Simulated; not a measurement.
Values are calculated unless marked as measured or tabulated.
The actinium ion Ac3+, configuration [Rn].

Level of theory: Dirac Kohn-Sham, PBE, spin-unpolarised, spherical densities, finite nucleus; Fermi nuclear charge, rms radius 5.6697 fm (a radial shooting solver on a logarithmic mesh with Libxc functionals).

Energy parts (hartree):
| part | energy |
|---|---|
| total | -25772.1945 |
| kinetic | 31000.5765 |
| electron-nucleus | -65939.5213 |
| Hartree | 9616.5255 |
| exchange-correlation | -449.7752 |

Orbitals (lengths in bohr, moments of r in powers of bohr; r(max) is where P^2 peaks):
orbital  occ.  eigenvalue (hartree)    r(max)      <r^2>   <1/r>
1s1/2       2             -3924.054  0.008617  0.0002874   115.6
2s1/2       2             -724.3656   0.05105   0.004257   29.03
2p1/2       2             -698.3163   0.03672   0.002951   29.00
2p3/2       4             -578.9007   0.04527   0.004120   21.93
3s1/2       2             -181.2051    0.1439    0.02752   10.60
3p1/2       2             -169.2475    0.1334    0.02479   10.51
3p3/2       4             -141.9814    0.1504    0.03097   8.649
3d3/2       4             -122.6020    0.1160    0.02335   8.552
3d5/2       6             -116.9757    0.1206    0.02500   8.163
4s1/2       2             -45.61692    0.3210     0.1288   4.534
4p1/2       2             -40.26174    0.3172     0.1290   4.426
4p3/2       4             -33.27754    0.3507     0.1575   3.785
4d3/2       4             -24.62437    0.3393     0.1587   3.600
4d5/2       6             -23.32926    0.3491     0.1680   3.464
4f5/2       6             -11.99126    0.3000     0.1665   3.180
4f7/2       8             -11.66507    0.3043     0.1714   3.129
5s1/2       2             -10.40515    0.6753     0.5717   1.980
5p1/2       2              -8.38631    0.6978     0.6283   1.868
5p3/2       4              -6.81960    0.7698     0.7693   1.634
5d3/2       4              -3.86651    0.8437      1.014   1.403
5d5/2       6              -3.63938    0.8682      1.078   1.354
6s1/2       2              -2.27167     1.464      2.826  0.8299
6p1/2       2              -1.70402     1.607      3.536  0.7350
6p3/2       4              -1.44546     1.791      4.401  0.6470

The highest occupied level is 6p3/2 at -39.333 eV. For comparison, the ionisation energy in NIST's Atomic Spectra Database is 45 eV (semi-empirical). In exact Kohn-Sham theory the highest level is minus the ionisation energy, but local and semilocal functionals leave it too shallow, through self-interaction and a potential that decays too fast; potentials with the right tail come closer. The density falls to 0.001 e/bohr^3 at r = 3.70 bohr. The electron density at the nucleus is 4.846e+06 e/bohr^3. Summed over all electrons, <r^2> = 52.00 bohr^2, which gives a Langevin (diamagnetic) susceptibility term of -41.2 x 10^-6 cm^3/mol.

Run time: the run behind this needed 0.23 s on one thread (processor not recorded).
